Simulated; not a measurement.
Results of a calculation; reference values are marked as such.
Q: The mean radii <r> (bohr) of the occupied orbitals of an atom or ion are listed with their occupations. Code: a radial shooting solver on a logarithmic mesh with Libxc functionals. Model: Dirac Kohn-Sham, PBE, spin-unpolarised, spherical densities, point nucleus.

| orbital | occ. | <r> |
|---|---|---|
| 1s1/2 | 2 | 0.01432 |
| 2s1/2 | 2 | 0.05941 |
| 2p1/2 | 2 | 0.04832 |
| 2p3/2 | 4 | 0.05815 |
| 3s1/2 | 2 | 0.1545 |
| 3p1/2 | 2 | 0.1455 |
| 3p3/2 | 4 | 0.1632 |
| 3d3/2 | 4 | 0.1410 |
| 3d5/2 | 6 | 0.1463 |
| 4s1/2 | 2 | 0.3374 |
| 4p1/2 | 2 | 0.3365 |
| 4p3/2 | 4 | 0.3724 |
| 4d3/2 | 4 | 0.3710 |
| 4d5/2 | 6 | 0.3819 |
| 4f5/2 | 6 | 0.3761 |
| 4f7/2 | 8 | 0.3817 |
| 5s1/2 | 2 | 0.7148 |
| 5p1/2 | 2 | 0.7480 |
| 5p3/2 | 4 | 0.8281 |
| 5d3/2 | 4 | 0.9450 |
| 5d5/2 | 6 | 0.9746 |
| 6s1/2 | 2 | 1.603 |
| 6p1/2 | 2 | 1.810 |
| 6p3/2 | 4 | 2.051 |
| 7s1/2 | 2 | 4.357 |
| 6d3/2 | 1 | 3.468 |

Name the element and its charge. Open shells, if any, fill j = l - 1/2 first.

A: Z = 89, actinium, charge 0: Ac in [Rn] 6d1 7s2. The 1s radius gives Z: for a bare nucleus <r> = (2 gamma + 1)/(2Z) with gamma = sqrt(1 - (Z/c)^2), 0.01416 bohr for Z = 89, and screening makes it slightly larger (0.01432 here). The occupations add up to 89, and the charge is Z minus that.

The calculation behind this took 0.26 s of wall time on one thread (processor not recorded).
